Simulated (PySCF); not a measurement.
Ga(Cl)3(SH2) (Cl3GaH2S), SMILES S.[Cl][Ga]([Cl])[Cl] (of its parts, which are bonded in the computed structure), neutral, multiplicity 1.

Geometry: ωB97X-D3(BJ)/def2-SVP. A frequency run showed that this geometry is not a minimum. The structure was generated by enumeration; whether it is a known compound was not checked.

Two levels are set side by side: PBE/def2-TZVP (PySCF) and r2SCAN/def2-TZVP (PySCF). Same geometry, gas phase. Differences are taken from unrounded values.

| quantity | PBE |
|---|---|
| orbital gap (eV) | 5.31 |
| highest occupied level (eV) | -7.38 |
| lowest empty level (eV) | -2.07 |
| dipole moment (D) | 4.55 |
| mean polarisability (bohr³) | 85.0 |

These are the PBE values. What does r2SCAN give? (An estimate is asked for; the answer gives what the named calculation found.)


| quantity | r2SCAN | PBE minus r2SCAN |
|---|---|---|
| orbital gap (eV) | 5.93 | -0.62 |
| highest occupied level (eV) | -7.77 | 0.38 |
| lowest empty level (eV) | -1.84 | -0.24 |
| dipole moment (D) | 4.68 | -0.13 |
| mean polarisability (bohr³) | 82.2 | 2.8 |

Rough cost on one machine, each run with all the roots and properties that it gave: r2SCAN against PBE about 2 times.
